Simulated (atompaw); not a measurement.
## PBE PAW (atompaw) dataset for Ne (Z = 10), scalar-relativistic all-electron reference.

atompaw 4.2.0.5 was run on this input:

```
Ne 10
GGA-PBE scalarrelativistic loggrid 1500 logderivrange -5 5 251
2 2 0 0 0 0
0 0 0
c
v
v
2
1.75 1.30 1.35 1.05
y
-1.65
n
y
3.3
n
y
-0.05
n
custom rrkj gramschmidtortho sinc
3 -0.5 vpsmatchnc
1.75
1.75
1.75
1.75
1.75
PWSCFOUT
UPFDX 0.0125d0 UPFXMIN -7.d0 UPFZMESH 10.d0
END
```

Command:

```bash
atompaw < Ne.input > Ne.log
```

The program printed (summary file):

```
[... start of the log left out ...]
 Total energy
   Total                    :     -258.02692626878428
   Valence                  :      -82.02535433009359

 PAW parameters:
       lmax =            2
         rc =    1.7501460087609548
        irc =         1004
   rc_shape =    1.3057045990259140
    rc_vloc =    1.3570216126716139
    rc_core =    1.0521634395391952
   Vloc: VPS match (norm-conservation) with l= 3;e=  -5.0000E-01
   Projector type: RRKJ pseudization + Gram-Schmidt ortho.
   Sinc^2 compensation charge shape zeroed at   1.3057E+00

 Number of basis functions     5
 No.   n  nodes  l      Energy         Cp coeff         Occ
  1    2    1    0   -0.2675726E+01  0.1000000E+01  0.2000000E+01
  2  999    2    0   -0.1650000E+01 -0.4918163E+00  0.0000000E+00
  3    2    0    1   -0.9800348E+00  0.1000000E+01  0.6000000E+01
  4  999    1    1    0.3300000E+01 -0.4503466E+00  0.0000000E+00
  5  999    0    2   -0.5000000E-01  0.1000000E+01  0.0000000E+00

 Eigenvalues of overlap operator (in the basis of projectors):
    1       -6.05800204E+00
    2        3.54843488E-01
    3        2.34234893E+00
    4        8.20601713E+02
    5        9.37742881E+02

The overlap operator has at least one negative eigenvalue!
It might be not positive definite...
Program is stopping.
This probably means that your projectors are too similar
or that your PAW basis is incomplete.
Advice: try to change your input parameters (f.i. : reference energies).
```

The run stopped because the overlap operator built from these waves and projectors is not positive definite.

The run took about 2.5 s on one core of a shared server CPU.
